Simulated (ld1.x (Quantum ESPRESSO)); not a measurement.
## PBE RRKJ dataset for protactinium (Pa), fully relativistic all-electron reference.

Pa (Z = 91), norm-conserving RRKJ (Kleinman–Bylander form), made with ld1.x (Quantum ESPRESSO) 7.5 (PBE, fully relativistic). Core [Xe] 4f14 5d10, reference 5f2 6s2 6p6 6d0 7s0 7p0 (charge +3). Waves: 6s (bound): rc 2.45 bohr; 6p (bound): rc 3.20 bohr; 6d (bound, empty): rc 3.70 bohr; 5f (bound): rc 2.00 bohr. Local part: all-electron potential smoothed inside 1.90 bohr (lloc = -1). Core correction: none. rho0 = 0.02.

Open shells are filled in proportion to 2j + 1 (rel_dist='average').

All-electron outer shells of the reference configuration (PBE, scalar-relativistic, ld1.x):

```csv
shell,level (eV),outermost node (bohr),outermost maximum (bohr)
5p,-219.20,0.41,0.71
5d,-115.39,0.43,0.82
6s,-67.89,0.80,1.39
6p,-44.26,0.91,1.65
5f,-24.27,0.45,1.11
6d,-21.91,1.10,2.26
7s,-21.42,1.76,3.12
7p,-15.72,2.14,3.82
```

(1) Does the potential have ghost states?

Answers

(1) Ghost state, extra bound levels that the all-electron valence spectrum of the same l lacks: s at -32.7 eV. A true bound ghost makes a file unfit for plane-wave use.

Its largest configuration-test error is +293 meV (5f1 6s2 6p6 6d0 7s0 7p0). 4 of 7 tests not solved or not reliable. Not counted: 5f1 6s2 6p6 6d1 7s2 7p0 (solver errors, printed error -26.5 eV); 5f2 6s2 6p6 6d0 7s2 7p1 (solver errors, printed error -13.7 eV); 5f2 6s2 6p6 6d1 7s2 7p0 (solver errors, printed error +7.7 eV); 1 more.

The calculation behind this took 4 s (wall time) on one thread (processor not recorded).
